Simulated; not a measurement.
Reactions of BH$_{4}$O$_{2}$Sb, SMILES `O[B](O)[SbH2]`.

Computed with an electronic-structure code on PBE0-D4/def2-TZVP structures; ΔE is electronic, products minus reactants. CCSD(T)/CBS is the MP2 limit (def2-TZVPP, def2-QZVPP) plus CCSD(T) − MP2 in def2-TZVPP, frozen cores. This one scheme is used for every species. Functionals use def2-TZVPP. def2 core potentials past Kr. For Sb outer-core shells are correlated without core-valence functions, which leaves a few kJ/mol of doubt a bond. One conformer a species, not always the lowest.

```json
{"reaction": "`O[B](O)[SbH2]` + `N[SiH](O)F` → `N[SiH](F)[O][SbH2]` + `OBO`", "CCSD(T)/CBS(def2) (kcal/mol)": "-5.9"}
{"reaction": "`O[B](O)[SbH2]` + `O[SiH3]` → `OB(O)O[SiH3]` + `[SbH3]`", "CCSD(T)/CBS(def2) (kcal/mol)": "-32.9"}
{"reaction": "`O[B](O)[SbH2]` + `C=C=N` → `C=C=[N][SbH2]` + `OBO`", "CCSD(T)/CBS(def2) (kcal/mol)": "?"}
{"reaction": "`O[B](O)[SbH2]` + `OCS` → `OCB(O)O` + `[SH][SbH2]`", "CCSD(T)/CBS(def2) (kcal/mol)": "-27.8"}
{"reaction": "`O[B](O)[SbH2]` + `CCS` → `CCSB(O)O` + `[SbH3]`", "CCSD(T)/CBS(def2) (kcal/mol)": "-17.2"}
{"reaction": "`O[B](O)[SbH2]` + `O[SiH3]` → `[SiH3][O][SbH2]` + `OBO`", "CCSD(T)/CBS(def2) (kcal/mol)": "?"}
{"reaction": "`O[B](O)[SbH2]` + H₂ → `O[BH][SbH2]` + H₂O", "CCSD(T)/CBS(def2) (kcal/mol)": "?"}
{"reaction": "`O[B](O)[SbH2]` + `NC=O` → `O=C[NH][SbH2]` + `OBO`", "CCSD(T)/CBS(def2) (kcal/mol)": "-3.3"}
{"reaction": "`O[B](O)[SbH2]` + `[CH3][Al]([CH3])[OH]` → `[CH3][Al]([CH3])[O]B(O)O` + `[SbH3]`", "CCSD(T)/CBS(def2) (kcal/mol)": "-33.5"}
{"reaction": "`O[B](O)[SbH2]` + CH₃OH → `[OH][SbH2]` + `CB(O)O`", "CCSD(T)/CBS(def2) (kcal/mol)": "-23.8"}
```

(1) Fill in the missing values. (Best estimate.)

Largest T1 diagnostic: 0.017, for `O=C[NH][SbH2]`.

Answers

(1) The calculation gave: `O[B](O)[SbH2]` + `C=C=N` → `C=C=[N][SbH2]` + `OBO`: -4.7 kcal/mol; `O[B](O)[SbH2]` + `O[SiH3]` → `[SiH3][O][SbH2]` + `OBO`: -5.0 kcal/mol; `O[B](O)[SbH2]` + H₂ → `O[BH][SbH2]` + H₂O: +23.7 kcal/mol.

Wall times of runs on species here (2 to 15 atoms): PBE0-D4/def2-TZVPP single point (25 runs), 0.05 to 7.5 s each on 2 to 4 threads, plus one NVIDIA H100 GPU for 2 of the runs; PBE0-D4/def2-TZVP vibrational analysis (21 runs), 0.15 s to 4.7 min each on 2 to 4 threads. They ran on various AMD EPYC, Arm Neoverse and Intel Xeon processors (where recorded). Some hosts and some GPUs were shared, so the times are rough. The program was a development build.
